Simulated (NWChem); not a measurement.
```csv
,SMILES,formula,geometry optimised at
A,[AlH]([AsH2])[F],AlAsH3F,PBE0/def2-SVP
B,[NH2][Be][F],BeNH2F,PBE0-D3(BJ)/def2-TZVP
C,[Mg]([SeH])[GeH3],MgGeH4Se,PBE0/def2-SVP
D,[Cl][Ga]([Br])[NH2],GaNH2BrCl,B3LYP/6-31G* (spherical d)
```

**Question.** Rank by dipole moment, lowest first, as NWChem gives it at Hartree-Fock/pcseg-1. Flexible species stand in one conformer each, which need not be the lowest.

**Answer.** C (1.07 D), A (1.72 D), B (2.35 D), D (2.73 D)
